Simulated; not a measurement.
Reactions of C$_{3}$H$_{3}$FOSe (`OC1(F)C=C[Se]1`).

Program: an electronic-structure code. Geometries: PBE0-D4/def2-TZVP. ΔE: electronic, gas phase. CCSD(T)/CBS is the MP2 limit (def2-TZVPP, def2-QZVPP) plus CCSD(T) − MP2 in def2-TZVPP, frozen cores. This one scheme is used for every species, atoms too. For atomizations the MP2-based limit and the directly extrapolated one differ by several kJ/mol either way, and by 10 to 25 for some Ge, Se and Sn compounds, so smaller differences from it don't rank the levels. No spin–orbit coupling; open shells (•) take unrestricted orbitals. Spin–orbit coupling would lower the free atoms: a little for C, F, O; clearly for Se. For Se outer-core shells are correlated without core-valence functions, so the limit isn't a true one: a few kJ/mol of doubt a bond, and 10 to 20 or more in all where bonds break to atoms. Scalar relativity is left out up to krypton. One conformer a species, not always the lowest.

Order these by ΔE at CCSD(T)/CBS, lowest first. (Estimate.)
A. `OC1(F)C=C[Se]1` → `CC1(F)OC1=[Se]`
B. `OC1(F)C=C[Se]1` → 3 C• + F• + 3 H• + O• + Se•
C. `OC1(F)C=C[Se]1` → `F/C([SeH])=C1/CO1`
D. `OC1(F)C=C[Se]1` → `FC1OCC1=[Se]`

A (+25.1 kJ/mol), D (+49.4 kJ/mol), C (+138.2 kJ/mol), B (+3642.6 kJ/mol).

Largest T1 diagnostic: 0.015, for `CC1(F)OC1=[Se]`.

Wall-clock times of runs on species here (9 atoms): PBE0-D4/def2-TZVPP single point (4 runs), 1.3 to 4.2 s each; CCSD(T)/def2-TZVPP single point (4 runs), 78 s to 6.4 min each. They ran on 4 threads of various AMD EPYC and Arm Neoverse processors. The hosts were shared, and the program was a development build.
